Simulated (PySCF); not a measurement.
Compound: ZrCp2Cl2, C₁₀H₁₀Cl₂Zr (singlet state).
Bonds: Zr1–C2, Zr1–C3, Zr1–C4, Zr1–C5, Zr1–C6, Zr1–C12, Zr1–C13, Zr1–C14, Zr1–C15, Zr1–C16, Zr1–Cl22, Zr1–Cl23, C2–C3, C2–C6, C3–C4, C4–C5, C5–C6, C12–C13, C12–C16, C13–C14, C14–C15, C15–C16. Hydrogens: H7 on C2; H8 on C3; H9 on C4; H10 on C5; H11 on C6; H17 on C12; H18 on C13; H19 on C14; H20 on C15; H21 on C16.

Theory: PBE0-D3(BJ)/def2-SVP geometry optimisation, gas phase, def2 core potentials past Kr in PySCF.

Q: List the bond lengths, angles and torsions at this level.

A: 
| bond | length (Å) |
| --- | --- |
| Zr1–C2, Zr1–C3 | 2.510 |
| Zr1–C4, Zr1–C5, Zr1–C15 | 2.533 |
| Zr1–C6, Zr1–C12, Zr1–C16 | 2.498 |
| Zr1–C13, Zr1–C14 | 2.524 |
| Zr1–Cl22, Zr1–Cl23 | 2.416 |
| C2–C3 and 4 like bonds | 1.411 |
| C2–C6 and 4 like bonds | 1.420 |
| C2–H7 and 9 like bonds | 1.089 |

Bonds in one row agree within 0.01 Å and their mean is given. A selection of angles:
| angle | degrees |
| --- | --- |
| C2–Zr1–C3 | 32.7 |
| C2–Zr1–C4 | 54.0 |
| C2–Zr1–C12 | 77.1 |
| C2–Zr1–C13 | 107.8 |
| C2–Zr1–C14 | 128.9 |
| C2–Zr1–Cl22 | 117.9 |
| C2–Zr1–Cl23 | 125.8 |
| C3–Zr1–C12 | 104.2 |
| C3–Zr1–C13 | 136.8 |
| C3–Zr1–C14 | 142.1 |
| C3–Zr1–C15 | 110.1 |
| C3–Zr1–C16 | 90.2 |
| C3–Zr1–Cl22 | 86.0 |
| C3–Zr1–Cl23 | 131.5 |
| C4–Zr1–C5 | 32.2 |
| C4–Zr1–C12 | 131.1 |
| C4–Zr1–C13 | 157.8 |
| C4–Zr1–C14 | 168.3 |
| C4–Zr1–C16 | 122.9 |
| C4–Zr1–Cl22 | 79.9 |
| C4–Zr1–Cl23 | 100.3 |
| C5–Zr1–C12 | 116.5 |
| C5–Zr1–C14 | 159.3 |
| C5–Zr1–C15 | 161.6 |
| C5–Zr1–Cl22 | 106.8 |
| C6–Zr1–C12 | 84.2 |
| C6–Zr1–C14 | 135.7 |
| C6–Zr1–C15 | 132.6 |
| C6–Zr1–C16 | 100.1 |
| C6–Zr1–Cl22 | 133.9 |
| C6–Zr1–Cl23 | 93.0 |
| C13–Zr1–Cl22 | 122.1 |
| C14–Zr1–Cl22 | 89.6 |
| C16–Zr1–Cl22 | 102.8 |
| Cl22–Zr1–Cl23 | 98.7 |
| Zr1–C2–C3 | 73.6 |
| Zr1–C2–H7 | 119.3 |
| C3–C2–C6 | 108.0 |
| C3–C2–H7 | 126.0 |
| Zr1–C3–C4 | 74.6 |
| Zr1–C3–H8 | 117.8 |
| Zr1–C5–C6 | 72.2 |

Torsions: C2–Zr1–C4–C3 -37° (synclinal); C2–Zr1–C5–C4 -78° (synclinal); C2–Zr1–C12–C13 -160° (antiperiplanar); C2–Zr1–C13–C12 21° (synperiplanar); C2–Zr1–C14–C13 -58° (synclinal); C2–Zr1–C15–C14 -137° (anticlinal); C2–Zr1–C16–C12 -86° (synclinal). The mirror-image conformer, all signs reversed, is as good.

Zr1 (zirconium bonded to 10 C and 2 Cl) has angles from 32.2° to 168.3°. The C–Zr distances run from 2.497 Å (Zr1–C16) to 2.535 Å (Zr1–C5), a spread of 0.038 Å.

Point group: near Cs, missed by 0.40 Å at most; the miss may be what the optimiser left on a soft mode. Whether it is a minimum is left open (no frequencies).

On 2 threads of an Arm Neoverse V1, no GPU, shared host with 32 logical CPUs at a one-minute load of 9.9, this took 13 min wall, 18 min CPU and 1.7 GiB of memory at its peak. This is the geometry optimisation.
